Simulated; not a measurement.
Reactions of `[Cl][Al]1[CH2][SiH2]1`.

Calculated with an electronic-structure code (gas phase, PBE0-D4/def2-TZVP geometries, no zero-point term in ΔE). CCSD(T)/CBS adds triple-zeta CCSD(T) − MP2 to the extrapolated MP2 energy (def2 sets, frozen cores). This one scheme is used for every species, atoms too. Functionals use def2-TZVPP. Open shells (•) are unrestricted, without spin–orbit coupling. Spin–orbit coupling would lower the free atoms: a little for Al, C, Cl, Si. One conformer a species, not always the lowest.

| reaction | CCSD(T)/CBS(def2) (eV) |
| --- | --- |
| `[Cl][Al]1[CH2][SiH2]1` + CH₄ → `[CH3][Al]1[CH2][SiH2]1` + HCl | 1.70 |
| `[Cl][Al]1[CH2][SiH2]1` + H₂ → `[CH2]1[AlH][SiH2]1` + HCl | 1.49 |
| `[Cl][Al]1[CH2][SiH2]1` + H–F → `[F][Al]1[CH2][SiH2]1` + HCl | ? |
| `[Cl][Al]1[CH2][SiH2]1` → Al• + C• + Cl• + 4 H• + Si• | ? |
| `[Cl][Al]1[CH2][SiH2]1` + `C[SiH3]` → `C[SiH2][Al]1[CH2][SiH2]1` + HCl | 1.55 |
| `[Cl][Al]1[CH2][SiH2]1` → `Cl[SiH]1[CH2][AlH]1` | 0.69 |
| `[Cl][Al]1[CH2][SiH2]1` + SiH₄ → `[SiH3][Al]1[CH2][SiH2]1` + HCl | 1.52 |
| `[Cl][Al]1[CH2][SiH2]1` + H₂S → `[SH][Al]1[CH2][SiH2]1` + HCl | 0.45 |

(1) Fill in the missing values. (Estimate.)

Largest T1 diagnostic: 0.018, for Al•.

Results:

(1) Computed: `[Cl][Al]1[CH2][SiH2]1` + H–F → `[F][Al]1[CH2][SiH2]1` + HCl: -0.15 eV; `[Cl][Al]1[CH2][SiH2]1` → Al• + C• + Cl• + 4 H• + Si•: +26.23 eV.

Wall times of runs on species here (2 to 14 atoms): PBE0-D4/def2-TZVPP single point (15 runs), 0.05 to 7 s each; PBE0-D4/def2-TZVP vibrational analysis (14 runs), 0.15 s to 4.2 min each. They ran on 2 to 4 threads of various AMD EPYC, Arm Neoverse and Intel Xeon processors (where recorded). Some hosts were shared with other jobs. The program was a development build.
